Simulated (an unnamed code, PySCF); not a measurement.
Al2(mu-NMe2)2(H)4 (C4H16Al2N2), SMILES C[N](C)[AlH2].C[N](C)[AlH2] (of the two monomers; the molecule is their bridged dimer), neutral, multiplicity 1.

Geometry: ωB97X-D3(BJ)/def2-SVP. The isomer is the one that the SMILES or the coordinates give; other isomers of the formula were not compared.

Vertical ionisation energy (IE) and electron affinity (EA) in eV. Rows of orbital energies are one-electron estimates. Where ΔSCF, EOM or ADC give a negative EA the extra electron is unbound and the value depends on the basis.

| level | IE | EA |
|---|---|---|
| −ε(HOMO), −ε(LUMO), HF/def2-SVP (PySCF) | 10.79 | -3.18 |
| −ε(HOMO), −ε(LUMO), PBE/def2-SVP (PySCF) | 6.15 | 0.62 |
| ΔSCF, CAM-B3LYP/def2-SVPD (unnamed code), final states of multiplicity 2 and 2 | 9.43 | -1.24 |
| ΔSCF, PBE/def2-SVPD (unnamed code), final states of multiplicity 2 and 2 | ? | ? |

Task: Some entries are withheld; supply them. (Estimate from the structure and the level; the computed values follow.)

Result: 
- ΔSCF, PBE/def2-SVPD (unnamed code), final states of multiplicity 2 and 2, IE: 8.56
- ΔSCF, PBE/def2-SVPD (unnamed code), final states of multiplicity 2 and 2, EA: -0.75

Task: What vertical singlet–triplet gap does ΔSCF give with CAM-B3LYP/def2-SVPD (unnamed code) and with PBE/def2-SVPD (unnamed code)? (An estimate is asked for; the answer gives what the named calculation found.)

Result: 6.60 and 5.24 eV (triplet above singlet where positive).
